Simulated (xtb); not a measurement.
H4PSi, sextet, geometry from GFN2-xTB of the parent state (a higher spin typed on purpose: the molecule is the radical H2Si–PH2, whose ground state is a doublet, so this is an excited state).

The xtb input:
```
$ xtb mol.xyz --gfn 0 --chrg 0 --uhf 5 --json

# file mol.xyz
6

Si    -1.04911466    -0.40052043     0.01885500
P      1.01373706     0.41956451    -0.01677794
H     -1.74804904     0.06851388     1.21970474
H     -1.78134464     0.04611188    -1.17066313
H      1.52574753    -0.40525435     0.97006761
H      1.48519536    -0.39555289    -1.03141021
```

### Question
What is the computed total energy (GFN0-xTB run with xtb)?

### Answer
-6.0352 Eh

### Question
Estimate the partial charges in atom order that GFN0-xTB returns for this input.

### Answer
Si1 0.38, P2 0.02, H3 -0.14, H4 -0.14, H5 -0.06, H6 -0.05
